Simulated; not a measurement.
C24H66O20Sn12³⁺ (started as a model of: [(RSn)12O14(OH)6]2+, R = Et). Total charge 3; doublet. Geometry r2SCAN-D4/def2-SVP, that of the charge +2 singlet; atoms count from 1.

```xyz
122

Sn   -1.837   -2.725    1.131
Sn   -2.316   -1.600   -2.033
Sn   -3.418    0.230    0.599
Sn    0.530   -0.299   -3.186
Sn   -1.297    2.739    1.158
Sn    1.316   -2.145    2.051
Sn   -0.530    0.299    3.185
Sn    1.297   -2.739   -1.158
Sn   -1.316    2.145   -2.051
Sn    1.837    2.725   -1.131
Sn    2.316    1.601    2.032
Sn    3.418   -0.229   -0.599
O    -1.849   -0.998   -0.072
O    -0.676   -1.670    2.573
O     0.177   -3.103    0.532
O    -0.261   -2.074   -2.346
O    -1.488    0.221   -2.769
O    -2.119    1.022    2.092
O    -2.491    1.891   -0.368
O     2.119   -1.021   -2.092
O     0.676    1.671   -2.573
O     0.261    2.074    2.345
O    -0.177    3.104   -0.532
O     1.489   -0.220    2.769
O     2.491   -1.890    0.367
O     1.849    0.999    0.071
O    -2.578   -3.353   -0.796
O    -3.590   -1.613    1.701
O    -4.055   -0.557   -1.300
O     2.578    3.353    0.796
O     3.589    1.612   -1.704
O     4.055    0.559    1.300
C    -2.252   -4.538    2.214
C    -3.651   -5.093    1.986
C    -3.172   -2.407   -3.835
C    -4.545   -3.035   -3.639
C    -5.287    1.108    1.206
C    -5.352    1.435    2.693
C     0.793   -0.392   -5.311
C     0.074    0.758   -6.008
C    -2.151    4.486    2.063
C    -2.094    4.408    3.584
C     2.202   -3.652    3.291
C     2.720   -4.818    2.457
C    -0.792    0.392    5.311
C    -0.073   -0.757    6.008
C     2.151   -4.485   -2.063
C     2.091   -4.410   -3.584
C    -2.202    3.652   -3.291
C    -2.720    4.818   -2.457
C     2.252    4.539   -2.214
C     3.652    5.092   -1.988
C     3.172    2.407    3.835
C     4.543    3.039    3.638
C     5.288   -1.107   -1.205
C     5.350   -1.445   -2.689
H    -2.619   -4.265   -1.115
H    -4.272   -1.863    2.338
H    -4.836   -0.295   -1.805
H     2.618    4.265    1.115
H     4.278    1.867   -2.331
H     4.835    0.294    1.806
H    -1.467   -5.246    1.902
H    -2.070   -4.290    3.273
H    -3.798   -6.026    2.553
H    -4.436   -4.391    2.309
H    -3.840   -5.322    0.925
H    -3.193   -1.570   -4.553
H    -2.430   -3.135   -4.203
H    -4.920   -3.456   -4.586
H    -4.527   -3.851   -2.900
H    -5.291   -2.303   -3.292
H    -5.411    2.005    0.577
H    -6.066    0.386    0.907
H    -6.333    1.865    2.954
H    -5.212    0.540    3.321
H    -4.579    2.161    2.988
H     1.880   -0.382   -5.489
H     0.415   -1.379   -5.621
H     0.215    0.691   -7.099
H    -1.010    0.741   -5.814
H     0.461    1.737   -5.685
H    -1.597    5.349    1.662
H    -3.183    4.550    1.681
H    -2.544    5.310    4.030
H    -2.650    3.540    3.972
H    -1.059    4.337    3.953
H     3.000   -3.153    3.864
H     1.421   -3.956    4.006
H     3.170   -5.584    3.108
H     1.913   -5.303    1.885
H     3.495   -4.497    1.742
H    -0.414    1.380    5.621
H    -1.879    0.382    5.489
H    -0.214   -0.690    7.099
H    -0.459   -1.736    5.684
H     1.011   -0.739    5.814
H     3.184   -4.548   -1.682
H     1.599   -5.349   -1.660
H     2.541   -5.311   -4.030
H     1.056   -4.339   -3.951
H     2.646   -3.541   -3.974
H    -1.422    3.956   -4.007
H    -3.000    3.154   -3.864
H    -3.169    5.585   -3.109
H    -3.494    4.498   -1.742
H    -1.912    5.304   -1.886
H     2.066    4.293   -3.272
H     1.469    5.248   -1.899
H     3.798    6.027   -2.554
H     3.845    5.318   -0.928
H     4.435    4.391   -2.316
H     2.429    3.132    4.206
H     3.197    1.568    4.550
H     4.919    3.459    4.585
H     5.291    2.311    3.286
H     4.521    3.858    2.902
H     6.065   -0.380   -0.913
H     5.416   -1.999   -0.570
H     6.331   -1.873   -2.950
H     4.579   -2.177   -2.977
H     5.204   -0.555   -3.324
```

In the def2 sets Sn takes a core potential; there is no spin–orbit coupling. Single mean-field runs in def2-SVP are fitted with def2-universal-jkfit.

Question: Estimate the Mulliken populations of the heavy atoms from the PBE0/def2-SVP orbitals of the program.

Answer: 
```json
{"atom": "Sn1", "charge (e)": "1.28", "spin (α − β)": "0.00"}
{"atom": "Sn2", "charge (e)": "1.28", "spin (α − β)": "0.00"}
{"atom": "Sn3", "charge (e)": "1.28", "spin (α − β)": "0.00"}
{"atom": "Sn4", "charge (e)": "1.20", "spin (α − β)": "0.00"}
{"atom": "Sn5", "charge (e)": "1.19", "spin (α − β)": "0.00"}
{"atom": "Sn6", "charge (e)": "1.19", "spin (α − β)": "-0.01"}
{"atom": "Sn7", "charge (e)": "1.20", "spin (α − β)": "0.00"}
{"atom": "Sn8", "charge (e)": "1.19", "spin (α − β)": "0.00"}
{"atom": "Sn9", "charge (e)": "1.19", "spin (α − β)": "-0.01"}
{"atom": "Sn10", "charge (e)": "1.28", "spin (α − β)": "0.00"}
{"atom": "Sn11", "charge (e)": "1.28", "spin (α − β)": "0.00"}
{"atom": "Sn12", "charge (e)": "1.28", "spin (α − β)": "0.00"}
{"atom": "O13", "charge (e)": "-0.79", "spin (α − β)": "0.00"}
{"atom": "O14", "charge (e)": "-0.76", "spin (α − β)": "0.03"}
{"atom": "O15", "charge (e)": "-0.76", "spin (α − β)": "0.03"}
{"atom": "O16", "charge (e)": "-0.77", "spin (α − β)": "0.00"}
{"atom": "O17", "charge (e)": "-0.76", "spin (α − β)": "0.03"}
{"atom": "O18", "charge (e)": "-0.77", "spin (α − β)": "0.00"}
{"atom": "O19", "charge (e)": "-0.76", "spin (α − β)": "0.02"}
{"atom": "O20", "charge (e)": "-0.77", "spin (α − β)": "0.00"}
{"atom": "O21", "charge (e)": "-0.76", "spin (α − β)": "0.03"}
{"atom": "O22", "charge (e)": "-0.77", "spin (α − β)": "0.00"}
{"atom": "O23", "charge (e)": "-0.76", "spin (α − β)": "0.03"}
{"atom": "O24", "charge (e)": "-0.76", "spin (α − β)": "0.03"}
{"atom": "O25", "charge (e)": "-0.76", "spin (α − β)": "0.02"}
{"atom": "O26", "charge (e)": "-0.79", "spin (α − β)": "0.00"}
{"atom": "O27", "charge (e)": "-0.53", "spin (α − β)": "0.05"}
{"atom": "O28", "charge (e)": "-0.54", "spin (α − β)": "0.04"}
{"atom": "O29", "charge (e)": "-0.55", "spin (α − β)": "0.00"}
{"atom": "O30", "charge (e)": "-0.53", "spin (α − β)": "0.05"}
{"atom": "O31", "charge (e)": "-0.54", "spin (α − β)": "0.04"}
{"atom": "O32", "charge (e)": "-0.55", "spin (α − β)": "0.00"}
{"atom": "C33", "charge (e)": "-0.31", "spin (α − β)": "0.15"}
{"atom": "C34", "charge (e)": "-0.08", "spin (α − β)": "0.00"}
{"atom": "C35", "charge (e)": "-0.32", "spin (α − β)": "0.07"}
{"atom": "C36", "charge (e)": "-0.08", "spin (α − β)": "0.00"}
{"atom": "C37", "charge (e)": "-0.32", "spin (α − β)": "0.03"}
{"atom": "C38", "charge (e)": "-0.09", "spin (α − β)": "0.00"}
{"atom": "C39", "charge (e)": "-0.31", "spin (α − β)": "0.00"}
{"atom": "C40", "charge (e)": "-0.11", "spin (α − β)": "0.00"}
{"atom": "C41", "charge (e)": "-0.31", "spin (α − β)": "0.00"}
{"atom": "C42", "charge (e)": "-0.11", "spin (α − β)": "0.00"}
{"atom": "C43", "charge (e)": "-0.31", "spin (α − β)": "0.00"}
{"atom": "C44", "charge (e)": "-0.11", "spin (α − β)": "0.00"}
{"atom": "C45", "charge (e)": "-0.31", "spin (α − β)": "0.00"}
{"atom": "C46", "charge (e)": "-0.11", "spin (α − β)": "0.00"}
{"atom": "C47", "charge (e)": "-0.31", "spin (α − β)": "0.00"}
{"atom": "C48", "charge (e)": "-0.11", "spin (α − β)": "0.00"}
{"atom": "C49", "charge (e)": "-0.31", "spin (α − β)": "0.00"}
{"atom": "C50", "charge (e)": "-0.11", "spin (α − β)": "0.00"}
{"atom": "C51", "charge (e)": "-0.31", "spin (α − β)": "0.15"}
{"atom": "C52", "charge (e)": "-0.08", "spin (α − β)": "0.00"}
{"atom": "C53", "charge (e)": "-0.32", "spin (α − β)": "0.07"}
{"atom": "C54", "charge (e)": "-0.08", "spin (α − β)": "0.00"}
{"atom": "C55", "charge (e)": "-0.32", "spin (α − β)": "0.03"}
{"atom": "C56", "charge (e)": "-0.09", "spin (α − β)": "0.00"}
```
Mulliken values and Mayer orders depend strongly on the basis.

Question: Where does the spin sit?

Answer: Summed by element: Sn -0.01, O 0.42, C 0.49, H 0.10, of 1 unpaired in all. Largest on single atoms: C33 0.15, C51 0.15, C35 0.07.

Question: And the Mayer bond orders between bonded heavy atoms (over 0.3, the first 40 of 78)?

Answer: Sn1–O13 0.53 (2.10 Å); Sn1–O14 0.53 (2.13 Å); Sn1–O15 0.54 (2.13 Å); Sn1–O27 0.51 (2.16 Å); Sn1–O28 0.52 (2.15 Å); Sn1–C33 0.81 (2.15 Å); Sn2–O13 0.52 (2.10 Å); Sn2–O16 0.53 (2.13 Å); Sn2–O17 0.52 (2.13 Å); Sn2–O27 0.48 (2.16 Å); Sn2–O29 0.51 (2.16 Å); Sn2–C35 0.86 (2.15 Å); Sn3–O13 0.51 (2.10 Å); Sn3–O18 0.51 (2.13 Å); Sn3–O19 0.52 (2.13 Å); Sn3–O28 0.49 (2.15 Å); Sn3–O29 0.51 (2.15 Å); Sn3–C37 0.89 (2.15 Å); Sn4–O16 0.58 (2.12 Å); Sn4–O17 0.56 (2.13 Å); Sn4–O20 0.65 (2.06 Å); Sn4–O21 0.61 (2.07 Å); Sn4–C39 0.94 (2.14 Å); Sn5–O18 0.57 (2.12 Å); Sn5–O19 0.58 (2.11 Å); Sn5–O22 0.63 (2.07 Å); Sn5–O23 0.63 (2.06 Å); Sn5–C41 0.94 (2.14 Å); Sn6–O14 0.58 (2.11 Å); Sn6–O15 0.56 (2.13 Å); Sn6–O24 0.64 (2.06 Å); Sn6–O25 0.63 (2.07 Å); Sn6–C43 0.94 (2.14 Å); Sn7–O14 0.61 (2.07 Å); Sn7–O18 0.65 (2.06 Å); Sn7–O22 0.58 (2.12 Å); Sn7–O24 0.56 (2.13 Å); Sn7–C45 0.94 (2.14 Å); Sn8–O15 0.63 (2.06 Å); Sn8–O16 0.63 (2.07 Å).
